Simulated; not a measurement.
Md80+, 21 electrons, occupied as [Ar] 3d3.

All-electron calculation, non-relativistic Kohn-Sham, LB94 model potential, spin-polarised, spherical densities, point nucleus; open shells are filled with parallel spins first (spin-orbit coupling, left out, can overturn this in heavy ions); relativity is left out, which matters for an element this heavy. Program: a radial shooting solver on a logarithmic mesh with Libxc functionals.

Energy parts (eV):
part                   energy
kinetic             664010.74
electron-nucleus  -1386390.61
Hartree              65452.52
(The LB94 potential has no energy functional, so no total or exchange-correlation energy is given.)

Orbitals (lengths in bohr, moments of r in powers of bohr; <r^-3> diverges for s and p1/2):
\begin{tabular}{lrrrr}
orbital & occ. & eigenvalue (eV) & <r> & <r^-3> \\ \hline
1s up & 1 & -128969.4 & 0.01495 & - \\
1s down & 1 & -128970.3 & 0.01495 & - \\
2s up & 1 & -28198.16 & 0.06190 & - \\
2s down & 1 & -28194.40 & 0.06186 & - \\
2p up & 3 & -27628.92 & 0.05212 & 38250 \\
2p down & 3 & -27628.65 & 0.05209 & 38280 \\
3s up & 1 & -11444.12 & 0.1464 & - \\
3s down & 1 & -11417.86 & 0.1465 & - \\
3p up & 3 & -11201.34 & 0.1376 & 9938 \\
3p down & 3 & -11172.84 & 0.1378 & 9907 \\
3d up & 3 & -10802.55 & 0.1177 & 1848 \\
3d down & 0 & -10774.95 & 0.1177 & 1852 \\
\end{tabular}

The highest occupied level is 3d up at -10802.5 eV. For comparison, the ionisation energy in NIST's Atomic Spectra Database is 11130 eV (theoretical). In exact Kohn-Sham theory the highest level is minus the ionisation energy, but local and semilocal functionals leave it too shallow, through self-interaction and a potential that decays too fast; potentials with the right tail come closer. Spin moment in Bohr magnetons: 3.

Timing: the calculation behind this took 0.1 s of wall time on one thread (processor not recorded).
